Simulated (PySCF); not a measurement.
A mixed set of molecules.

All values: PBE0/def2-SVPD (PySCF) at GFN2-xTB geometries, gas phase, one conformer each. Core orbitals are frozen in the response; Δα² is half the sum of the squared differences of the principal polarisabilities.

Question: Rank by polarisability anisotropy Δα, highest first.
A. `[CH2:1]=[CH:2][N:3]([CH3:4])[C:5](=[CH2:6])[O:7][CH3:8]` with C1–C2–N3–C4 7°, C2–N3–C5–C6 28°, N3–C5–O7–C8 -175°
B. `C1C(=C(C#C)C1)C#C`
C. `[CH3:1][NH:2][C:3](=[O:4])[CH2:5][CH:6]1[CH2:7][CH2:8]1` with C1–N2–C3–O4 -1°, N2–C3–C5–C6 -41°, C3–C5–C6–C7 164°
D. `[CH3:1][c:2]1[n:3][n:4][cH:5][c:6]([CH:7]=[O:8])[n:9]1` with C5–C6–C7–O8 -7°
E. `[CH2:1]=[C:2]([F:3])[S:4][CH2:5][CH:6]=[O:7]` with C1–C2–S4–C5 -7°, C2–S4–C5–C6 76°, S4–C5–C6–O7 -124°

Answer: B (10.32 Å³), D (8.17 Å³), A (7.65 Å³), C (4.05 Å³), E (3.81 Å³).

Question: Rank by mean static polarisability, lowest first.
A. `C=C(F)SCC=O`
B. `C=CN(C)C(=C)OC`
C. `Cc1nncc(C=O)n1`
D. `C#CC1=C(C#C)CC1`

Answer: A (10.71 Å³), C (12.13 Å³), B (13.65 Å³), D (14.57 Å³).

All values together:

```tsv
SMILES	formula	μ (D)	HOMO (eV)	LUMO (eV)	α (Å³)	Δα (Å³)	electrons	α per electron (Å³)
CNC(=O)CC1CC1	C6H11NO	4.07	-7.14	0.48	12.01	4.05	62	0.194
C#CC1=C(C#C)CC1	C8H6	0.56	-6.58	-1.57	14.57	10.32	54	0.270
Cc1nncc(C=O)n1	C5H5N3O	2.67	-7.09	-3.18	12.13	8.17	64	0.190
C=C(F)SCC=O	C4H5FOS	1.95	-7.00	-1.50	10.71	3.81	62	0.173
C=CN(C)C(=C)OC	C6H11NO	1.65	-5.64	0.42	13.65	7.65	62	0.220
```

Conformers: `[CH3:1][NH:2][C:3](=[O:4])[CH2:5][CH:6]1[CH2:7][CH2:8]1` with C1–N2–C3–O4 -1°, N2–C3–C5–C6 -41°, C3–C5–C6–C7 164°; `[CH3:1][c:2]1[n:3][n:4][cH:5][c:6]([CH:7]=[O:8])[n:9]1` with C5–C6–C7–O8 -7°; `[CH2:1]=[C:2]([F:3])[S:4][CH2:5][CH:6]=[O:7]` with C1–C2–S4–C5 -7°, C2–S4–C5–C6 76°, S4–C5–C6–O7 -124°; `[CH2:1]=[CH:2][N:3]([CH3:4])[C:5](=[CH2:6])[O:7][CH3:8]` with C1–C2–N3–C4 7°, C2–N3–C5–C6 28°, N3–C5–O7–C8 -175°.

Run times: 5 timed runs behind this (TDDFT PBE0/def2-SVPD; inputs of 12 to 19 atoms) took 22 s to 3.6 min of wall time each (median 49 s), on one thread of various Arm Neoverse and Intel Xeon processors (where recorded). Some hosts were shared, so the times are rough.
